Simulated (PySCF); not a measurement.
PySCF input for NiO, SMILES [Ni]=[O] (connectivity only; charge and spin as stated), neutral, multiplicity 3, M06-2X/def2-TZVPD. Geometry: PBE0-D3(BJ)/def2-TZVPD. The multiplicity is an assumed one; other spin states were not compared.

```python
import numpy as np
from pyscf import gto, scf, dft, lo
from pyscf.data import radii
from pyscf.prop.polarizability import uks as pol

mol = gto.M(
    atom='''
    Ni    0.00000000    0.00000000   -0.35884025
    O     0.00000000    0.00000000    1.25594086
    ''',
    basis='def2-TZVPD',
    charge=0,
    spin=2,
    max_memory=1600,
    verbose=4,
)
mf = dft.UKS(mol, xc='m06-2x').density_fit(auxbasis='def2-universal-jkfit')
mf.grids.level = 4
mf.conv_tol = 1e-10
mf.max_cycle = 100
mf.kernel()
fine, coarse = mf.grids, dft.Grids(mol).set(level=1).build(with_non0tab=True)
for _ in range(3):  # follow internal instabilities
    mf.grids = coarse
    mo, _, stable, _ = mf.stability(return_status=True, nroots=4)
    mf.grids = fine
    if stable:
        break
    mf.kernel(mf.make_rdm1(mo, mf.mo_occ))
mf.analyze()

# [left out here: the lines that compute and print the populations, bond orders and multipoles]
```

Program output:

```
PySCF version 2.14.0

[INPUT] verbose = 4
[INPUT] num. atoms = 2
[INPUT] num. electrons = 36
[INPUT] charge = 0
[INPUT] spin (= nelec alpha-beta = 2S) = 2
[INPUT] symmetry False subgroup None
[INPUT] Mole.unit = angstrom
[INPUT] Symbol           X                Y                Z      unit          X                Y                Z       unit  Magmom
[INPUT]  1 Ni     0.000000000000   0.000000000000  -0.358840250000 AA    0.000000000000   0.000000000000  -0.678109794970 Bohr   0.0
[INPUT]  2 O      0.000000000000   0.000000000000   1.255940860000 AA    0.000000000000   0.000000000000   2.373384254051 Bohr   0.0

nuclear repulsion = 73.4066645392452
number of shells = 30
number of NR pGTOs = 150
number of NR cGTOs = 88
basis = def2-TZVPD
ecp = {}


******** <class 'pyscf.df.df_jk.DFUKS'> ********
method = DFUKS
initial guess = minao
damping factor = 0
level_shift factor = 0
DIIS = <class 'pyscf.scf.diis.CDIIS'>
diis_start_cycle = 1
diis_space = 8
diis_damp = 0
SCF conv_tol = 1e-10
SCF conv_tol_grad = None
SCF max_cycles = 100
direct_scf = False
number electrons alpha = 19  beta = 17
XC library pyscf.dft.libxc version 7.1.2
    S. Lehtola, C. Steigemann, M. J. T. Oliveira, and M. A. L. Marques,  SoftwareX 7, 1–5 (2018)
XC functionals = m06-2x
    Y. Zhao and D. G. Truhlar,  Theor. Chem. Acc. 120, 215 (2008)
    Y. Zhao and D. G. Truhlar,  Theor. Chem. Acc. 120, 215 (2008)
radial grids:
    Treutler-Ahlrichs [JCP 102, 346 (1995); DOI:10.1063/1.469408] (M4) radial grids

becke partition: Becke, JCP 88, 2547 (1988); DOI:10.1063/1.454033
pruning grids: <function nwchem_prune>
grids dens level: 4
symmetrized grids: False
atomic radii adjust function: <function treutler_atomic_radii_adjust>
small_rho_cutoff = 0
Set gradient conv threshold to 1e-05
tot grids = 58640
******** <class 'pyscf.df.df.DF'> ********
auxbasis = def2-universal-jkfit
init E= -1582.60913669347
  alpha nocc = 19  HOMO = 0.0868203700995053  LUMO = 0.112346820032828

WARN: beta  nocc = 17  HOMO 0.0406909109870627 >= LUMO 0.0406909109871367


WARN: HOMO 0.0868203700995053 >= LUMO 0.0406909109871367

cycle= 1 E= -1557.18316382859  delta_E= 25.4  |g|= 6.18  |ddm|= 30.3
  alpha nocc = 19  HOMO = -2.8908250341803  LUMO = -2.23148582249583
  beta  nocc = 17  HOMO = -2.92803380781776  LUMO = -2.89025898119275

WARN: HOMO -2.8908250341803 >= LUMO -2.89025898119275

cycle= 2 E= -1537.81150422155  delta_E= 19.4  |g|= 11.4  |ddm|= 31.6
  alpha nocc = 19  HOMO = -1.40285716202713  LUMO = -1.33652576562417
  beta  nocc = 17  HOMO = -1.51370571654912  LUMO = -1.38504985446561
  HOMO = -1.40285716203  LUMO = -1.38504985447  gap/eV = 0.48456
cycle= 3 E= -1570.49210657331  delta_E= -32.7  |g|= 7.86  |ddm|= 9.04
  alpha nocc = 19  HOMO = -1.03620601737705  LUMO = -0.89020532552312
  beta  nocc = 17  HOMO = -1.27982989012195  LUMO = -0.93247342682895
  HOMO = -1.03620601738  LUMO = -0.932473426829  gap/eV = 2.82271
cycle= 4 E= -1569.81354574966  delta_E= 0.679  |g|= 7.52  |ddm|= 2.67
  alpha nocc = 19  HOMO = -1.14057247454201  LUMO = -0.959090207858115
  beta  nocc = 17  HOMO = -1.22400511819345  LUMO = -0.977590531484944
  HOMO = -1.14057247454  LUMO = -0.977590531485  gap/eV = 4.43496
cycle= 5 E= -1572.52703208009  delta_E= -2.71  |g|= 7.09  |ddm|= 1.79
  alpha nocc = 19  HOMO = -1.06556116785119  LUMO = -0.796956190982941
  beta  nocc = 17  HOMO = -1.08269060365141  LUMO = -0.820206550681408
  HOMO = -1.06556116785  LUMO = -0.820206550681  gap/eV = 6.67644
cycle= 6 E= -1574.80399085266  delta_E= -2.28  |g|= 6.24  |ddm|= 1.53
  alpha nocc = 19  HOMO = -1.10537451189814  LUMO = -0.628423659505643
  beta  nocc = 17  HOMO = -0.875776308482422  LUMO = -0.80691014017728
  HOMO = -0.875776308482  LUMO = -0.806910140177  gap/eV = 1.87394
cycle= 7 E= -1579.61674109953  delta_E= -4.81  |g|= 4.49  |ddm|= 6.71
  alpha nocc = 19  HOMO = -0.700058414987498  LUMO = -0.410415017279603
  beta  nocc = 17  HOMO = -0.60236329011969  LUMO = -0.47881832217039
  HOMO = -0.60236329012  LUMO = -0.47881832217  gap/eV = 3.36183
cycle= 8 E= -1579.91930154261  delta_E= -0.303  |g|= 4.07  |ddm|= 1.43
  alpha nocc = 19  HOMO = -0.771410509137762  LUMO = -0.399629780462909
  beta  nocc = 17  HOMO = -0.638247870419924  LUMO = -0.446652201413692
  HOMO = -0.63824787042  LUMO = -0.446652201414  gap/eV = 5.21358
cycle= 9 E= -1581.1724280033  delta_E= -1.25  |g|= 3.28  |ddm|= 1.09

WARN: alpha nocc = 19  HOMO 0.110686169933695 >= LUMO 0.1004906596575


WARN: beta  nocc = 17  HOMO 0.0376733213774829 >= LUMO 0.0383159025799016


WARN: HOMO 0.110686169933695 >= LUMO 0.0383159025799016

cycle= 10 E= -1559.72124785754  delta_E= 21.5  |g|= 6.27  |ddm|= 20.8
  alpha nocc = 19  HOMO = -0.469798917051063  LUMO = -0.0919802890686228
  beta  nocc = 17  HOMO = -0.438139451986579  LUMO = -0.239014213974379
  HOMO = -0.438139451987  LUMO = -0.239014213974  gap/eV = 5.41847
cycle= 11 E= -1582.90546385448  delta_E= -23.2  |g|= 1.42  |ddm|= 20.8
[...]

To work with the spin densities directly, `use mulliken_meta_spin()` only printing them here.

 ** Mulliken spin pop alpha/beta on meta-lowdin orthogonal AOs **
 ** Mulliken Spin Density (per AO)  **
spin_pop of  0 Ni 1s       -0.00000
spin_pop of  0 Ni 2s       -0.00002
spin_pop of  0 Ni 3s        0.00001
spin_pop of  0 Ni 4s       -0.17121
spin_pop of  0 Ni 5s       -0.00326
spin_pop of  0 Ni 6s        0.00003
spin_pop of  0 Ni 2px      -0.00000
spin_pop of  0 Ni 2py      -0.00000
spin_pop of  0 Ni 2pz      -0.00001
spin_pop of  0 Ni 3px       0.00017
spin_pop of  0 Ni 3py       0.00017
spin_pop of  0 Ni 3pz       0.00010
spin_pop of  0 Ni 4px       0.00531
spin_pop of  0 Ni 4py       0.00532
spin_pop of  0 Ni 4pz      -0.00038
spin_pop of  0 Ni 5px      -0.00002
spin_pop of  0 Ni 5py      -0.00002
spin_pop of  0 Ni 5pz      -0.00017
spin_pop of  0 Ni 6px       0.00010
spin_pop of  0 Ni 6py       0.00010
spin_pop of  0 Ni 6pz      -0.00014
spin_pop of  0 Ni 3dxy     -0.00013
spin_pop of  0 Ni 3dyz      0.62187
spin_pop of  0 Ni 3dz^2     0.06097
spin_pop of  0 Ni 3dxz      0.62282
spin_pop of  0 Ni 3dx2-y2   -0.00036
spin_pop of  0 Ni 4dxy      0.00032
spin_pop of  0 Ni 4dyz     -0.00245
spin_pop of  0 Ni 4dz^2     0.00002
spin_pop of  0 Ni 4dxz     -0.00245
spin_pop of  0 Ni 4dx2-y2    0.00031
spin_pop of  0 Ni 5dxy     -0.00000
spin_pop of  0 Ni 5dyz     -0.00022
spin_pop of  0 Ni 5dz^2     0.00003
spin_pop of  0 Ni 5dxz     -0.00022
spin_pop of  0 Ni 5dx2-y2   -0.00000
spin_pop of  0 Ni 6dxy     -0.00001
spin_pop of  0 Ni 6dyz      0.00011
spin_pop of  0 Ni 6dz^2    -0.00017
spin_pop of  0 Ni 6dxz      0.00011
spin_pop of  0 Ni 6dx2-y2   -0.00001
spin_pop of  0 Ni 4f-3      0.00000
spin_pop of  0 Ni 4f-2      0.00000
spin_pop of  0 Ni 4f-1      0.00005
spin_pop of  0 Ni 4f+0     -0.00002
spin_pop of  0 Ni 4f+1      0.00005
spin_pop of  0 Ni 4f+2     -0.00000
spin_pop of  0 Ni 4f+3      0.00000
spin_pop of  1 O 1s       -0.00000
spin_pop of  1 O 2s        0.00171
spin_pop of  1 O 3s       -0.00135
spin_pop of  1 O 4s       -0.00032
spin_pop of  1 O 5s       -0.00003
spin_pop of  1 O 6s       -0.00001
spin_pop of  1 O 2px       0.37213
spin_pop of  1 O 2py       0.37306
spin_pop of  1 O 2pz       0.11537
spin_pop of  1 O 3px       0.00196
spin_pop of  1 O 3py       0.00196
spin_pop of  1 O 3pz      -0.00178
spin_pop of  1 O 4px       0.00006
spin_pop of  1 O 4py       0.00006
spin_pop of  1 O 4pz       0.00039
spin_pop of  1 O 5px       0.00005
spin_pop of  1 O 5py       0.00005
spin_pop of  1 O 5pz       0.00009
spin_pop of  1 O 3dxy      0.00002
spin_pop of  1 O 3dyz     -0.00081
spin_pop of  1 O 3dz^2    -0.00002
spin_pop of  1 O 3dxz     -0.00081
spin_pop of  1 O 3dx2-y2   -0.00000
spin_pop of  1 O 4dxy      0.00003
spin_pop of  1 O 4dyz      0.00032
spin_pop of  1 O 4dz^2     0.00001
spin_pop of  1 O 4dxz      0.00032
spin_pop of  1 O 4dx2-y2    0.00003
spin_pop of  1 O 5dxy      0.00003
spin_pop of  1 O 5dyz      0.00045
spin_pop of  1 O 5dz^2    -0.00009
spin_pop of  1 O 5dxz      0.00045
spin_pop of  1 O 5dx2-y2    0.00003
spin_pop of  1 O 4f-3      0.00000
spin_pop of  1 O 4f-2      0.00000
spin_pop of  1 O 4f-1     -0.00003
spin_pop of  1 O 4f+0     -0.00002
spin_pop of  1 O 4f+1     -0.00003
spin_pop of  1 O 4f+2     -0.00000
spin_pop of  1 O 4f+3      0.00000
 ** Mulliken Spin Density (per atom)  **
spin density of  0 Ni =      1.13674
spin density of  1 O =      0.86326
 ** Mulliken pop alpha/beta on meta-lowdin orthogonal AOs **
 ** Mulliken pop       alpha | beta **
pop of  0 Ni 1s        0.99999 | 0.99999
pop of  0 Ni 2s        0.99988 | 0.99990
pop of  0 Ni 3s        0.99963 | 0.99962
pop of  0 Ni 4s        0.18428 | 0.35549
pop of  0 Ni 5s        0.00386 | 0.00712
pop of  0 Ni 6s        0.00048 | 0.00045
pop of  0 Ni 2px       0.99999 | 0.99999
pop of  0 Ni 2py       0.99999 | 0.99999
pop of  0 Ni 2pz       0.99999 | 0.99999
pop of  0 Ni 3px       0.99996 | 0.99979
pop of  0 Ni 3py       0.99996 | 0.99979
pop of  0 Ni 3pz       0.99985 | 0.99975
pop of  0 Ni 4px       0.01068 | 0.00536
pop of  0 Ni 4py       0.01067 | 0.00535
pop of  0 Ni 4pz       0.00088 | 0.00126
pop of  0 Ni 5px       0.00004 | 0.00006
pop of  0 Ni 5py       0.00004 | 0.00006
pop of  0 Ni 5pz       0.00041 | 0.00058
pop of  0 Ni 6px       0.00017 | 0.00006
pop of  0 Ni 6py       0.00017 | 0.00006
pop of  0 Ni 6pz       0.00004 | 0.00017
pop of  0 Ni 3dxy      0.99949 | 0.99962
pop of  0 Ni 3dyz      0.99275 | 0.37088
pop of  0 Ni 3dz^2     0.95849 | 0.89752
pop of  0 Ni 3dxz      0.99275 | 0.36993
pop of  0 Ni 3dx2-y2    0.99951 | 0.99987
pop of  0 Ni 4dxy      0.00035 | 0.00003
pop of  0 Ni 4dyz      0.00071 | 0.00317
pop of  0 Ni 4dz^2     0.00038 | 0.00036
pop of  0 Ni 4dxz      0.00071 | 0.00316
pop of  0 Ni 4dx2-y2    0.00035 | 0.00003
pop of  0 Ni 5dxy      0.00001 | 0.00001
pop of  0 Ni 5dyz      0.00003 | 0.00025
pop of  0 Ni 5dz^2     0.00065 | 0.00062
pop of  0 Ni 5dxz      0.00003 | 0.00025
pop of  0 Ni 5dx2-y2    0.00001 | 0.00001
pop of  0 Ni 6dxy      0.00006 | 0.00006
pop of  0 Ni 6dyz      0.00017 | 0.00005
pop of  0 Ni 6dz^2     0.00012 | 0.00029
pop of  0 Ni 6dxz      0.00017 | 0.00005
pop of  0 Ni 6dx2-y2    0.00005 | 0.00006
pop of  0 Ni 4f-3      0.00000 | 0.00000
pop of  0 Ni 4f-2      0.00001 | 0.00001
pop of  0 Ni 4f-1      0.00005 | 0.00001
pop of  0 Ni 4f+0      0.00005 | 0.00008
pop of  0 Ni 4f+1      0.00005 | 0.00001
pop of  0 Ni 4f+2      0.00001 | 0.00001
pop of  0 Ni 4f+3      0.00000 | 0.00000
pop of  1 O 1s        0.99999 | 0.99999
pop of  1 O 2s        0.96019 | 0.95848
pop of  1 O 3s        0.00131 | 0.00267
pop of  1 O 4s        0.00027 | 0.00059
pop of  1 O 5s        0.00044 | 0.00047
pop of  1 O 6s        0.00016 | 0.00017
pop of  1 O 2px       0.98437 | 0.61225
pop of  1 O 2py       0.98439 | 0.61132
pop of  1 O 2pz       0.88315 | 0.76778
pop of  1 O 3px       0.00745 | 0.00549
pop of  1 O 3py       0.00744 | 0.00548
pop of  1 O 3pz       0.00264 | 0.00442
pop of  1 O 4px       0.00007 | 0.00001
pop of  1 O 4py       0.00007 | 0.00001
pop of  1 O 4pz       0.00062 | 0.00023
pop of  1 O 5px       0.00016 | 0.00011
pop of  1 O 5py       0.00016 | 0.00011
pop of  1 O 5pz       0.00022 | 0.00013
pop of  1 O 3dxy      0.00003 | 0.00001
pop of  1 O 3dyz      0.00147 | 0.00228
pop of  1 O 3dz^2     0.00163 | 0.00165
pop of  1 O 3dxz      0.00147 | 0.00228
pop of  1 O 3dx2-y2    0.00000 | 0.00000
pop of  1 O 4dxy      0.00003 | 0.00001
pop of  1 O 4dyz      0.00116 | 0.00084
pop of  1 O 4dz^2     0.00029 | 0.00028
pop of  1 O 4dxz      0.00116 | 0.00084
pop of  1 O 4dx2-y2    0.00003 | 0.00000
pop of  1 O 5dxy      0.00004 | 0.00001
pop of  1 O 5dyz      0.00076 | 0.00031
pop of  1 O 5dz^2     0.00005 | 0.00013
pop of  1 O 5dxz      0.00076 | 0.00031
pop of  1 O 5dx2-y2    0.00004 | 0.00001
pop of  1 O 4f-3      0.00000 | 0.00000
pop of  1 O 4f-2      0.00000 | 0.00000
pop of  1 O 4f-1      0.00002 | 0.00005
pop of  1 O 4f+0      0.00004 | 0.00006
pop of  1 O 4f+1      0.00002 | 0.00005
pop of  1 O 4f+2      0.00000 | 0.00000
pop of  1 O 4f+3      0.00000 | 0.00000
In total            19.00000 | 17.00000
 [note: PySCF takes these on meta-Lowdin orbitals]
 ** Mulliken atomic charges   ( Nelec_alpha | Nelec_beta ) **
charge of  0Ni =      0.82094  (    14.15790     13.02116 )
charge of  1O =     -0.82094  (     4.84210      3.97884 )
Dipole moment(X, Y, Z, Debye):  0.00012, -0.00042, -5.72820
Mulliken charges [ 0.8683 -0.8683] spin [1.1502 0.8498]
lowdin charges [ 0.621 -0.621] spin [1.2379 0.7621]
meta_lowdin charges [ 0.8209 -0.8209] spin [1.1367 0.8633]
bond order Ni1-O2: Mayer 1.676, Wiberg (Lowdin) 2.482
dipole / D [ 1.0000e-04 -4.0000e-04 -5.7282e+00] traceless quadrupole (Buckingham) / D A [[ 6.5570e-01  2.3680e-01 -1.0000e-04]
 [ 2.3680e-01  6.5690e-01  4.0000e-04]
 [-1.0000e-04  4.0000e-04 -1.3126e+00]]
ESP charges [ 0.724 -0.724]
Isotropic polarizability 50.2613566554
Polarizability anisotropy 25.3435362116
```

Self-consistency was reached, on an internally stable solution (⟨S²⟩ = 2.07) that breaks the cylindrical symmetry of the molecule. The xy element of the quadrupole, 0.24 D Å, would vanish for a Σ state, and the two lowest empty β orbitals are not degenerate (−0.078 and −0.056 hartree). The properties printed are those of this broken-symmetry solution.

Cost: about 4 core-minutes (a rough figure).
